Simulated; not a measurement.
Question: The americium ion Am+, configuration [Hg] 5f7 6p5 7s1 6d1 (not the ground configuration). Calculated with a radial shooting solver on a logarithmic mesh with Libxc functionals: Dirac Kohn-Sham, RPBE, spin-unpolarised, spherical densities, finite nucleus; open shells fill j = l - 1/2 first; Fermi nuclear charge, rms radius 5.9048 fm. Some entries of the table are withheld. Estimate them.

orbital  occ.  eigenvalue (eV)  <r^2> (bohr^2)
1s1/2       2        -125088.8       0.0002391
2s1/2       2        -23657.07        0.003502
2p1/2       2        -22864.94             (1)
2p3/2       4        -18371.06             (2)
3s1/2       2        -6038.204         0.02267
3p1/2       2        -5670.988             (3)
3p3/2       4        -4626.831             (4)
3d3/2       4        -4041.559         0.01969
3d5/2       6        -3833.529         0.02130
4s1/2       2        -1571.884          0.1044
4p1/2       2              (5)          0.1036
4p3/2       4              (6)          0.1303
4d3/2       4              (7)          0.1286
4d5/2       6              (8)          0.1370
4f5/2       6        -453.7712          0.1282
4f7/2       8        -440.2894          0.1322
5s1/2       2              (9)          0.4401
5p1/2       2        -291.2357          0.4744
5p3/2       4        -223.3903          0.5975
5d3/2       4        -124.6549          0.7449
5d5/2       6        -114.5602          0.7974
6s1/2       2         -58.5175           2.150
6p1/2       2         -38.9708           2.699
6p3/2       3         -28.2109           3.650
5f5/2       6         -11.0656           2.107
5f7/2       1          -9.8877           2.279
7s1/2       1          -9.5139           14.96
6d3/2       1          -7.9564           9.360
6d5/2       0          -7.3217           10.50
7p1/2       0          -6.1405           23.20
7p3/2       0          -5.1533           30.21

Answer: 
(1) 2p1/2 <r^2> (bohr^2): 0.002392
(2) 2p3/2 <r^2> (bohr^2): 0.003553
(3) 3p1/2 <r^2> (bohr^2): 0.02027
(4) 3p3/2 <r^2> (bohr^2): 0.02635
(5) 4p1/2 eigenvalue (eV): -1403.458
(6) 4p3/2 eigenvalue (eV): -1126.854
(7) 4d3/2 eigenvalue (eV): -857.9902
(8) 4d5/2 eigenvalue (eV): -807.6398
(9) 5s1/2 eigenvalue (eV): -358.4025

Time and hardware: the run behind this needed 0.35 s of wall time on one thread of Intel Xeon Platinum 8259CL. The host was shared, so the time is rough.
